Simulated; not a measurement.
The structure below was handed to an optimiser as a first guess. F2H4OSi2 (intended: SMILES O[Si@@H](F)[SiH2]F), bond Si4-H9 stretched by 1.4 A.

```xyz
9

O     -1.6904     0.7196    -0.8929
Si    -0.9683    -0.2014     0.3624
F     -1.4771    -1.8047     0.2463
Si     1.2553    -0.1133     0.1690
F      1.7644     1.4901     0.2828
H     -1.4209     1.6537    -0.7045
H     -1.3680     0.3458     1.6676
H      1.8715    -0.9023     1.2459
H      2.0335    -1.1875    -2.3765
```
Charge 0, spin multiplicity 1.

Method: B3LYP (VWN5)/def2-TZVP, restricted.

After 23 energy evaluations the energy has fallen by 97.0 kcal/mol and the intended bonds are there. Against the start: Newly counted as bonds: Si4–H9 (2.87 → 1.48 Å). The end point (C1): minimum.

Final geometry:
```xyz
9

O     -1.4468     0.8831    -0.9242
Si    -0.8672    -0.0519     0.2914
F     -1.5009    -1.5311     0.2159
Si     1.4564    -0.2688    -0.0411
F      2.1564     1.1592     0.2314
H     -2.3344     1.2486    -0.8703
H     -1.2771     0.4873     1.6102
H      2.0380    -1.2426     0.9129
H      1.7757    -0.6838    -1.4262
```

Bonds are judged by distance (1.2 times the sum of covalent radii, 1.32 for bridging hydrogen, 1.5 where pieces are held stiffly; atoms across a flat four-ring of two O, N, S or halogen bridges, and doubly bridged s-block atoms, are not joined).
